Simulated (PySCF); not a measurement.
PySCF input:

```python
from pyscf import gto, scf, dft

mol = gto.M(
    atom='''
    Ga    0.18546186    0.18053741    0.23163995
    O     0.73810061   -0.14044165   -1.46414454
    H     1.59968270    0.23476052   -1.67558268
    O    -1.43790788   -0.54078407    0.59009248
    H    -1.75054230   -0.38161444    1.48716059
    ''',
    basis='def2-tzvpd',
    charge=1,
    spin=0,
    verbose=4,
)

mf = dft.RKS(mol, xc='m062x').density_fit(auxbasis='def2-universal-jkfit')
mf.grids.level = 4
mf.conv_tol = 1e-9
mf.max_cycle = 100
mf.max_memory = 1500
mf.kernel()
if not mf.converged:
    mf = mf.newton()
    mf.kernel(mf.make_rdm1())
mf.analyze()
```

Problem. Which total energy does the run end on?

Solution. -2076.21665 Eh (M06-2X/def2-TZVPD).

This state (charge 1, singlet) is run at the relaxed geometry of the species with charge 0 and multiplicity 2.
